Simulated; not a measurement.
Input (revPBE/def2-TZVPD):

Input:
```yaml
crystal:
  periodic: [false, false, false]
  atoms:
    - {symbol: O, position_ang: [-2.14244323, 0.35652740, 0.42178003]}
    - {symbol: C, position_ang: [-0.97085259, 0.16156113, 0.19113050]}
    - {symbol: B, position_ang: [0.41490841, -0.06904557, -0.08168248]}
    - {symbol: F, position_ang: [1.25785564, 0.89164680, -0.65122792]}
    - {symbol: F, position_ang: [1.06326873, -1.27790882, 0.19427116]}
basis:
  gaussian:
    orbitals: def2-TZVPD
hamiltonian:
  xc: {name: revPBE}
total_charge: -1
output: {forces: true}
```

End of the output:

```
integrals: 0.09 GiB planned
917 factors; their error is unknown
mean field: 0.71 GiB planned
mean field evaluation 1: about -9194.4942 eV, gradient 3.6e1 eV
mean field evaluation 2: about -9170.3418 eV, gradient 8.8e1 eV
mean field evaluation 4: about -9197.2215 eV, gradient 1.3e1 eV
mean field evaluation 8: about -9197.5697 eV, gradient 2.0e-1 eV
mean field evaluation 16: about -9197.5623 eV, gradient 3.1e-3 eV
mean field evaluation 32: about -9194.8180 eV, gradient 2.3e-1 eV
mean field evaluation 64: about -9197.5623 eV, gradient 2.8e-5 eV
mean field -9197.56228000 eV, -338.0041794585 hartree, gradient 2.8e-5 eV, S^2 0.000000; 6 other end points of the search recorded, 0 dependent functions left out
the calculation of the forces begins
reference -9197.56234217 eV, -338.0041817430 hartree; 19, 19 occupied and 175, 175 virtual orbitals, 917 factors
Total energy: -9197.56234217 eV, -338.0041817430 hartree
Atom 0 at    -2.142443     0.356527     0.421780 Å, force    -1.064990     0.177227     0.209663 eV/Å
Atom 1 at    -0.970853     0.161561     0.191131 Å, force     0.385784    -0.064199    -0.075949 eV/Å
Atom 2 at     0.414908    -0.069046    -0.081682 Å, force     0.036093    -0.006006    -0.007106 eV/Å
Atom 3 at     1.257856     0.891647    -0.651228 Å, force     0.367924     0.463471    -0.264778 eV/Å
Atom 4 at     1.063269    -1.277909     0.194271 Å, force     0.275188    -0.570492     0.138169 eV/Å
Dipole moment:     0.227341    -0.037832    -0.044756 e Å
```

It need not be the lowest isomer of its formula. Whether it binds its extra electron was not tested at this geometry.
